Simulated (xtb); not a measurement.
The xtb input:
```
$ xtb mol.xyz --gfn 0 --chrg -1 --uhf 1 --alpb ether --json

# file mol.xyz
6

Cl    -1.64291971    -1.65347614    -0.11748101
B     -0.77888530    -0.07509813    -0.06334697
Cl    -1.92412213     1.30955110    -0.17262753
B      0.77888530     0.07509813     0.06334697
Cl     1.92412213    -1.30955110     0.17262753
Cl     1.64291971     1.65347614     0.11748101
```

Question: What does this run give for the partial charges in atom order, total energy?

Answer: 
```
Property                                                                              Value
-----------------------------  ------------------------------------------------------------
partial charges in atom order  Cl1 -0.28, B2 0.05, Cl3 -0.28, B4 0.05, Cl5 -0.28, Cl6 -0.28
total energy                                                                    -21.3161 Eh
```

Although ether is set as the solvent, the run reports a solvation free energy of zero. That is unphysical for an anion, so this total energy shouldn't be used to judge the effect of the solvent.
